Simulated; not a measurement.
Tb II, 64 electrons, occupied as [Kr] 4d10 4f9 5s1.5 5p6 6s1 5d0.5 (fractional occupations, a model configuration). All-electron calculation, Dirac Kohn-Sham, LDA (Slater exchange, Perdew-Wang correlation), spin-unpolarised, spherical densities, point nucleus; open shells fill j = l - 1/2 first. Program: a radial shooting solver on a logarithmic mesh with Libxc functionals.

Normalised radial functions P(r) = r R(r) (large component), r in bohr:

r          4f7/2    6s1/2    5d3/2
0.00315   0.0000   0.0350   0.0001
0.004304  0.0000   0.0422   0.0002
0.00588   0.0000   0.0489   0.0003
0.008032  0.0000   0.0536   0.0008
0.01097   0.0000   0.0535   0.0017
0.01499   0.0001   0.0453   0.0037
0.02048   0.0004   0.0251   0.0079
0.02798   0.0013  -0.0084   0.0165
0.03822   0.0040  -0.0497   0.0329
0.05222   0.0112  -0.0819   0.0610
0.07134   0.0299  -0.0778   0.1024
0.09746   0.0738  -0.0173   0.1491
0.1332    0.1652   0.0776   0.1745
0.1819    0.3289   0.1245   0.1355
0.2485    0.5698   0.0412   0.0044
0.3395    0.8395  -0.1236  -0.1738
0.4638    1.0310  -0.1721  -0.2683
0.6387    1.0473   0.0162  -0.1578
0.8726    0.8930   0.2528   0.1247
1.192     0.6536   0.2577   0.4316
1.629     0.4157  -0.0330   0.6199
2.225     0.2305  -0.4088   0.6358
3.04      0.1098  -0.6019   0.5125
4.153     0.0430  -0.5147   0.3240
5.673     0.0124  -0.2716   0.1480
7.75      0.0022  -0.0811   0.0428
10.59     0.0002  -0.0119   0.0067
14.46     0.0000  -0.0007   0.0005

4f7/2: eigenvalue -11.005 eV, 0 radial nodes, <r> = 0.897 bohr, 90 % of the charge inside 1.57 bohr. 6s1/2: eigenvalue -9.356 eV, 5 radial nodes at r = 0.0261, 0.103, 0.269, 0.626, 1.58 bohr, <r> = 3.65 bohr, 90 % of the charge inside 5.29 bohr. 5d3/2: eigenvalue -8.095 eV, 2 radial nodes at r = 0.251, 0.771 bohr, <r> = 2.62 bohr, 90 % of the charge inside 4.16 bohr.

Timing: the run behind this took 0.31 s of wall time on one thread (processor not recorded).
